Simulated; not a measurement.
`[CH3][Sn]([OH])([F])[Cl]` → `[F][Sn][Cl]` + CH₃OH at 298.15 K and 1 bar (stannylene formation by 1,1-elimination).

Computed with an electronic-structure code on PBE0-D4/def2-TZVP structures; ΔE is electronic, products minus reactants. CCSD(T)/CBS adds triple-zeta CCSD(T) − MP2 to the extrapolated MP2 energy (def2 sets, frozen cores). This one scheme is used for every species. def2 core potentials past Kr. For Sn outer-core shells are correlated without core-valence functions, which leaves a few kJ/mol of doubt a bond. Each species was taken in one conformer, which may not be the lowest.

```json
{"species": "`[CH3][Sn]([OH])([F])[Cl]`", "CCSD(T)/CBS energy (Eh)": "-889.34819", "H − E (kJ/mol)": "163.1", "S (J/(mol·K))": "398.3"}
{"species": "`[F][Sn][Cl]`", "CCSD(T)/CBS energy (Eh)": "-773.69640", "H − E (kJ/mol)": "19.5", "S (J/(mol·K))": "299.8"}
{"species": "CH₃OH", "CCSD(T)/CBS energy (Eh)": "-115.61712", "H − E (kJ/mol)": "146.2", "S (J/(mol·K))": "238.2"}
```

H − E and S are ideal-gas, rigid-rotor, harmonic terms from PBE0-D4/def2-TZVP, for one conformer and one mirror image of each species. 1 Eh = 2625.50 kJ/mol, R = 8.31446 J/(mol·K).

Question: By hand: ΔE, ΔH, ΔS and ΔG.

Answer: ΔE = (-773.69640) + (-115.61712) − (-889.34819) = 0.03467 Eh = 91.0 kJ/mol. Δ(H − E) = 19.5 + 146.2 − 163.1 = 2.6, so ΔH = 93.6 kJ/mol. ΔS = 299.8 + 238.2 − 398.3 = 139.7 J/(mol·K). ΔG = 93.6 − 298.15 × (139.7)/1000 = 51.9 kJ/mol.

Question: By hand: the equilibrium constant, and the temperature at which ΔG would vanish if ΔH and ΔS stayed fixed.

Answer: log₁₀ K = −ΔG/(RT ln 10) = -9.1. ΔG = 0 at ΔH/ΔS = 670 K.

The number of gas molecules changes by +1, which sets the sign of ΔS. A doubt of 5 kJ/mol in ΔE shifts log₁₀ K by 0.9 here. Other conformers and mirror images would add mixing entropy, several J/(mol·K) or more a flexible species. Modes under 60 cm⁻¹, often nearly free rotors, make the harmonic entropy too high. These are equilibria of isolated gas molecules and say nothing of rates. Largest T1 diagnostic: 0.016 (customary marks: 0.02 for closed shells, 0.045 for open ones).

Wall-clock times of runs on species here (3 to 9 atoms): PBE0-D4/def2-TZVP relaxation (3 runs), 6 s to 1.7 min each; PBE0-D4/def2-TZVP vibrational analysis (3 runs), 23 s to 2.2 min each. They ran on 2 to 4 threads of Arm Neoverse V2 (where recorded). Some hosts were shared, so the times are rough. The program was a development build.
